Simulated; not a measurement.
Task: Og, configuration [Rn] 5f14 6d10 7s2 7p6 (a chosen configuration; the ground configuration is not known). All-electron calculation, Dirac Kohn-Sham, PBE, spin-unpolarised, spherical densities, point nucleus. Program: a radial shooting solver on a logarithmic mesh with Libxc functionals.

Spin-orbit splittings of the eigenvalues, e(l+1/2) - e(l-1/2), with zeta = 2 splitting/(2l+1) and mean radii in bohr:

shell  occ.  splitting (eV)  zeta (eV)  <r> j=l-1/2  <r> j=l+1/2
2p        6           14960       9974      0.02723      0.04196
3p        6            3659       2439      0.08837       0.1147
3d       10           568.9      227.6      0.09744       0.1042
4p        6            1062      707.8       0.2019       0.2493
4d       10           157.6      63.03       0.2401       0.2519
4f       14           47.15      13.47       0.2307       0.2362
5p        6           315.9      210.6       0.4103       0.5001
5d       10           42.03      16.81       0.5224       0.5470
5f       14           9.768      2.791       0.6066       0.6207
6p        6               ?          ?       0.8432        1.056
6d       10           6.921      2.768        1.264        1.345
7p        6           9.270      6.180        2.084        2.984

Estimate the 6p splitting.

Result: 75.53 eV (zeta = 50.36 eV).

Time and hardware: the run behind this took 0.34 s of wall time on one thread of Arm Neoverse N1. The host was shared with other jobs.
